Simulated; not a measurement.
Two members of one family (Series GeMe3X), computed with an electronic-structure code in the gas phase. Binding counts from free atoms in the multiplicity of their measured ground term, without zero-point energy. A dash marks a value that wasn't run or was left out as unsound. The structures are stationary points that may keep the symmetry of their start.

First: GeMe3(OiPr) (singlet, charge 0, PBE-D4/def2-SVP geometry).

```
atom   x (Å)   y (Å)   z (Å)
 Ge1   0.304   1.149  -0.316
  C2   1.901   1.069   0.830
  H3   1.670   0.613   1.813
  H4   2.285   2.095   1.007
  H5   2.700   0.477   0.343
  C6   0.680   1.920  -2.075
  H7   0.909   3.002  -1.990
  H8  -0.202   1.796  -2.735
  H9   1.542   1.408  -2.544
 C10  -1.178   2.102   0.561
 H11  -2.124   1.904   0.017
 H12  -0.990   3.195   0.552
 H13  -1.304   1.776   1.612
 O14  -0.211  -0.545  -0.733
 C15  -0.122  -1.633   0.180
 C16  -0.275  -2.915  -0.639
 C17  -1.173  -1.534   1.291
 H18   0.889  -1.651   0.663
 H19  -1.270  -2.931  -1.133
 H20  -0.183  -3.818   0.000
 H21   0.498  -2.959  -1.430
 H22  -1.021  -0.629   1.915
 H23  -2.190  -1.476   0.849
 H24  -1.133  -2.415   1.964
```

| level | HOMO (eV) | LUMO (eV) | gap (eV) | vertical IE (eV) | binding per atom (eV) |
| --- | --- | --- | --- | --- | --- |
| PBE-D4/def2-SVP | -5.51 | 0.45 | 5.96 | – | 4.06 |
| PBE-D4/def2-TZVP | -5.68 | -0.05 | 5.64 | 8.55 | 4.03 |
| r2SCAN-D4/def2-TZVP | -5.99 | 0.61 | 6.60 | – | 3.98 |
| PBE0-D4/def2-SVP | -7.07 | 1.29 | 8.35 | – | 4.02 |
| PBE0-D4/def2-TZVP | -7.17 | 0.74 | 7.91 | 8.91 | 3.99 |

Second: GeMe3(NHiPr) (singlet, charge 0, PBE-D4/def2-SVP geometry).

```xyz
25

Ge   -0.760    0.005    0.844
C    -1.914   -1.253    1.823
H    -1.306   -1.884    2.503
H    -2.464   -1.916    1.124
H    -2.659   -0.701    2.429
C     0.136    1.217    2.112
H     0.671    2.033    1.590
H     0.866    0.649    2.721
H    -0.615    1.672    2.791
C    -1.856    1.074   -0.411
H    -2.358    0.414   -1.146
H    -1.232    1.804   -0.964
H    -2.634    1.637    0.146
N     0.499   -1.108    0.029
C     1.437   -0.738   -1.031
C     2.152    0.575   -0.695
C     0.803   -0.677   -2.433
H     0.102   -2.038   -0.145
H     2.223   -1.531   -1.062
H     1.446    1.434   -0.709
H     2.946    0.793   -1.438
H     2.615    0.528    0.311
H     0.046    0.134   -2.490
H     1.565   -0.491   -3.221
H     0.292   -1.632   -2.677
```

**Question.** What does the change do? Estimate second minus first.

**Answer.** 
```tsv
level	Δ HOMO (eV)	Δ LUMO (eV)	Δ gap (eV)	Δ vertical IE (eV)	Δ binding per atom (eV)
PBE-D4/def2-SVP	0.87	0.04	-0.83	–	-0.06
PBE-D4/def2-TZVP	0.83	0.01	-0.83	-0.78	-0.06
r2SCAN-D4/def2-TZVP	0.88	-0.01	-0.89	–	-0.06
PBE0-D4/def2-SVP	1.02	0.04	-0.99	–	-0.05
PBE0-D4/def2-TZVP	0.99	0.00	-0.98	-0.97	-0.05
```

Time and hardware: 22 timed runs behind this (inputs of 24 to 25 atoms) needed 1.8 to 45 s of wall time each (median 7.3 s), on 2 to 4 threads of AMD EPYC 7R13 or Arm Neoverse V1, plus one NVIDIA H100 GPU for 11 of the runs. For example: PBE-D4/def2-SVP single point (2 runs), 2 to 3.4 s each on 2 to 4 threads, plus one NVIDIA H100 GPU for one of the runs; PBE-D4/def2-TZVP single point (6 runs), 2.4 to 16 s each on 2 to 4 threads, plus one NVIDIA H100 GPU for 3 of the runs; r2SCAN-D4/def2-TZVP single point (4 runs), 2.6 to 34 s each on 2 to 4 threads, plus one NVIDIA H100 GPU for 2 of the runs; PBE0-D4/def2-TZVP single point (6 runs), 5.5 to 45 s each on 2 to 4 threads, plus one NVIDIA H100 GPU for 3 of the runs. This isn't a like-for-like benchmark. The hosts and some GPUs were shared with other jobs. The program was a development build.
